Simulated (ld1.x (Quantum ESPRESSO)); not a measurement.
# How hard is this bismuth TM potential?

```
Element                 : Bi (Z = 83)
Generator               : ld1.x (Quantum ESPRESSO) 7.5
Type                    : norm-conserving Troullier–Martins (Kleinman–Bylander form)
Functional              : PBE
Relativity              : scalar-relativistic
Frozen core             : [Xe] 4f14 5d10
Valence charge          : 5
Reference configuration : 6s1 6p4
Partial waves           : 6s (bound): rc 1.75 bohr; 6p (bound): rc 2.05 bohr; 6d channel at 0.05 Ry: rc 2.05 bohr
Local potential         : all-electron potential smoothed inside 1.55 bohr (lloc = -1)
Core correction         : none
```

The pseudo-atom Hamiltonian at the reference potential is diagonalised in spherical Bessel functions j_l(qr) that vanish at 20 bohr, with q² up to the cutoff. All-electron valence levels (Ry): 6s -1.1393, 6p -0.3853.

How do the lowest levels (Ry) of each channel move with the cutoff, and are there ghosts?

```csv
cutoff (Ry),s #1,s #2,p #1,p #2,d #1,d #2,f #1,Σ f·Δε (mRy)
8,-1.1248,-0.9274,-0.3772,0.0217,-1.0845,0.0549,0.1087,47.0
15,-4.8605,-1.1181,-0.3860,0.0215,-2.1954,0.0514,0.1087,23.8
21,-7.3098,-1.1305,-0.3935,-0.2267,-2.5311,0.0502,0.1087,41.3
35,-8.6572,-1.1381,-1.7651,-0.3850,-2.5909,0.0495,0.1087,2.6
45,-8.7867,-1.1383,-1.9147,-0.3852,-2.6338,0.0494,0.1087,1.5
60,-8.8116,-1.1391,-1.9578,-0.3853,-3.0784,0.0494,0.1087,0.4
400,-8.8170,-1.1393,-1.9703,-0.3853,-7.7750,0.0480,0.1087,0.0
```

Result: ghost states, extra bound levels that the all-electron valence spectrum of the same l lacks: s at -120.0 eV, d at -105.8 eV, p at -26.8 eV (a true bound ghost makes a file unfit for plane-wave use); 10 mRy is reached at 25 Ry and 1 mRy at 50 Ry.

Run time: the run behind this took 1.6 s of wall time on one thread (processor not recorded).
